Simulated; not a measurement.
Results of a calculation; reference values are marked as such.
Isoelectronic series with 6 electrons, each ion in its NIST ground configuration. Code: a radial shooting solver on a logarithmic mesh with Libxc functionals. Model: Dirac Kohn-Sham, BLYP, spin-unpolarised, spherical densities, finite nucleus; open shells fill j = l - 1/2 first; Fermi nuclear charge, rms radius of each element as measured or else 0.836 A^(1/3) + 0.57 fm. Total energies (hartree) and mean radii <r> (bohr) (* marks an orbital that is empty in some or all of the ions):

ion,configuration,E (hartree),2p3/2*,2p1/2,2s1/2
Bk91+,[He] 2s2 2p2,-16318.0048,0.05070,0.04045,0.05064
Cf92+,[He] 2s2 2p2,-16734.9728,0.05011,0.03972,0.04982
Es93+,[He] 2s2 2p2,-17160.8897,0.04954,0.03900,0.04901
Fm94+,[He] 2s2 2p2,-17595.6198,0.04898,0.03829,0.04820
Md95+,[He] 2s2 2p2,-18039.9242,0.04843,0.03759,0.04741
No96+,[He] 2s2 2p2,-18493.8658,0.04789,0.03690,0.04663
Lr97+,[He] 2s2 2p2,-18957.2554,0.04736,0.03621,0.04587
Rf98+,[He] 2s2 2p2,-19431.3667,0.04684,0.03554,0.04511
Db99+,[He] 2s2 2p2,-19916.0912,0.04633,0.03487,0.04436
Sg100+,[He] 2s2 2p2,-20411.7940,0.04583,0.03421,0.04362
Bh101+,[He] 2s2 2p2,-20918.8614,0.04534,0.03355,0.04289
Hs102+,[He] 2s2 2p2,-21437.9674,0.04485,0.03290,0.04216
Mt103+,[He] 2s2 2p2,-21968.0357,0.04438,0.03226,0.04145

Estimate the row of Ds104+ ([He] 2s2 2p2).

Answer. E (hartree) -22511.0577; 2p3/2* 0.04391; 2p1/2 0.03162; 2s1/2 0.04075.

Timing: 14 timed runs behind this took 0.03 to 0.04 s of wall time each (median 0.03 s), on one thread (processor not recorded).
